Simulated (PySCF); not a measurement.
Ground-state electric properties of a mixed set of molecules.

All values: PBE0/pcSseg-1 (PySCF) at GFN2-xTB geometries, gas phase, one conformer each.

(1) Rank by dipole moment, highest first.
A. `[SiH3:1][CH2:2][c:3]1[cH:4][cH:5][c:6]([Cl:7])[s:8]1` with Si1–C2–C3–C4 92°
B. `[CH3:1][O:2][SiH2:3][CH2:4][C:5]([Cl:6])=[C:7]=[O:8]` with C1–O2–Si3–C4 -177°, O2–Si3–C4–C5 -160°, Si3–C4–C5–Cl6 -53°
C. `[CH3:1][C@@H:2]1[C@H:3]([NH2:4])[CH2:5][C@H:6]1[F:7]` with C2–C3–N4–H -177° and -57°, C1–C2–C3–N4 -14°, C2–C3–C5–C6 12°, C3–C5–C6–F7 -130°, C1–C2–C6–C5 135°
D. `[CH3:1][S:2][C:3]1=[CH:4][CH:5]=[CH:6][Si@H:7]1[Cl:8]` with C1–S2–C3–C4 -1°

(2) Rank by HOMO energy, lowest first.
A. `[C@H]1(C[C@H]([C@H]1C)N)F`
B. `C#C[Si@H](Cl)S/C=C\C`
C. `CSC1=CC=C[Si@H]1Cl`

(3) Rank by HOMO–LUMO gap, highest first.
A. `CSC1=CC=C[Si@H]1Cl`
B. `CO[SiH2]CC(Cl)=C=O`
C. `C[C@@H]1[C@H](N)C[C@H]1F`
D. `[SiH3]Cc1ccc(Cl)s1`

Answers

(1) B (2.75 D), D (2.59 D), A (2.11 D), C (1.81 D).

(2) A (-6.80 eV), B (-6.51 eV), C (-5.95 eV).

(3) C (7.95 eV), D (5.73 eV), B (4.64 eV), A (4.13 eV).

All values together:

```
                  SMILES     formula  μ (D)  HOMO (eV)  LUMO (eV)  lowest IAO charge (e)  highest IAO charge (e)  lowest Hirshfeld charge (e)  highest Hirshfeld charge (e)
      CSC1=CC=C[Si@H]1Cl   C5H7ClSSi   2.59      -5.95      -1.82             -0.510 (C)             +0.929 (Si)                   -0.168 (C)                   +0.351 (Si)
    C#C[Si@H](Cl)S/C=C\C   C5H7ClSSi   2.46      -6.51      -0.88             -0.429 (C)             +0.889 (Si)                   -0.162 (C)                   +0.350 (Si)
      CO[SiH2]CC(Cl)=C=O  C4H7ClO2Si   2.75      -6.55      -1.91             -0.641 (O)             +1.018 (Si)                   -0.227 (O)                   +0.383 (Si)
      [SiH3]Cc1ccc(Cl)s1   C5H7ClSSi   2.11      -6.41      -0.68             -0.536 (C)             +0.617 (Si)                   -0.158 (C)                   +0.316 (Si)
C[C@@H]1[C@H](N)C[C@H]1F     C5H10FN   1.81      -6.80       1.15             -0.567 (N)              +0.247 (H)                   -0.233 (N)                    +0.112 (H)
```

Conformers: `[CH3:1][S:2][C:3]1=[CH:4][CH:5]=[CH:6][Si@H:7]1[Cl:8]` with C1–S2–C3–C4 -1°; `[CH:1]#[C:2][Si@H:3]([Cl:4])[S:5]/[CH:6]=[CH:7]\[CH3:8]` with C2–Si3–S5–C6 -51°, Si3–S5–C6–C7 171°; `[CH3:1][O:2][SiH2:3][CH2:4][C:5]([Cl:6])=[C:7]=[O:8]` with C1–O2–Si3–C4 -177°, O2–Si3–C4–C5 -160°, Si3–C4–C5–Cl6 -53°; `[SiH3:1][CH2:2][c:3]1[cH:4][cH:5][c:6]([Cl:7])[s:8]1` with Si1–C2–C3–C4 92°; `[CH3:1][C@@H:2]1[C@H:3]([NH2:4])[CH2:5][C@H:6]1[F:7]` with C2–C3–N4–H -177° and -57°, C1–C2–C3–N4 -14°, C2–C3–C5–C6 12°, C3–C5–C6–F7 -130°, C1–C2–C6–C5 135°.

Cost: 5 timed runs behind this (PBE0/pcSseg-1 NMR shielding; inputs of 15 to 17 atoms) took 29 to 86 s of wall time each (median 70 s), on one thread of various Arm Neoverse and Intel Xeon processors (where recorded). Some hosts were shared with other jobs.
